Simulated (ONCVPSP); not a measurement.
radium ONCV: all-electron and pseudo phase curves

radium, optimised norm-conserving Vanderbilt (ONCV), made with ONCVPSP 4.0.1 (PBE, scalar-relativistic). Core [Rn], reference 7s0.5 (charge +1.5). Waves: 7s: rc 3.95 bohr, ncon 4, nbas 8, qcut 1.5 1/bohr, 2 projectors, debl 3 Ha; p scattering state at 0.44 Ha: rc 3.95 bohr, ncon 4, nbas 7, qcut 2.4 1/bohr, 1 projector; d scattering state at 0.14 Ha: rc 3.30 bohr, ncon 4, nbas 7, qcut 2.7 1/bohr, 3 projectors, debl 3.8 Ha. Local part: polynomial inside 3.30 bohr (lpopt 3, dvloc0 2 Ha). Core correction: Teter function fitted to the true core (icmod 2), fcfact 0.5.

In the p channel the program set the typed energies aside and used 0.050 Ha. In the d channel the program set the typed energies aside and used 0.050, 3.850, 7.650 Ha.

The phase is arctan(r·R′/R) of the radial function R(r), unwrapped; energies in Ha, scanned from -2 to 5 Ha. A pole is an energy at which the radial function vanishes at the test radius. The pseudo phase is shifted by a multiple of π to meet the all-electron one at the reference energy, and phase errors are pseudo minus all-electron; the curves can meet again beyond the range given. Levels narrower than the energy grid can be missing from the lists of poles. n/a: not evaluated, since a narrow level or a reset projector energy made the automatic matching unsafe.

```csv
channel,radius (bohr),reference energy (Ha),"poles, all-electron","poles, pseudo",unbroken range about the reference energy with phases within 0.05 rad,phase error 1 Ha above the reference energy (rad)
s,4.00,-0.37,"0.14, 2.26","0.33, 2.33",n/a,n/a
p,4.00,0.05,"-0.90, 0.64, 2.92","0.48, 1.65, 3.45",-0.1 to 0.5,-2.748
d,3.35,0.05,"0.13, 2.62","0.13, 2.65",-0.3 to 0.8,+0.375
```

Note: no bound ghost flagged; GHOST(+) flagged for s at 77.8 eV, s at 158.2 eV, s at 272.1 eV.

Phases in the d channel:

```tsv
E (Ha)	all-electron	pseudo
-1.98	1.365	1.370
-1.62	1.328	1.335
-1.26	1.262	1.274
-0.90	1.100	1.128
-0.54	0.199	0.332
-0.18	-1.326	-1.320
0.18	-1.594	-1.593
0.54	-1.765	-1.750
0.90	-2.192	-2.069
1.26	-4.064	-3.810
1.62	-4.498	-4.460
1.98	-4.615	-4.602
2.34	-4.677	-4.670
2.70	-4.723	-4.719
3.06	-4.768	-4.766
3.42	-4.829	-4.828
3.78	-4.957	-4.957
4.14	-5.698	-5.697
4.50	-7.473	-7.473
4.86	-7.691	-7.692
```

Timing: the ONCVPSP run behind this took 6.7 s on one thread (processor not recorded).
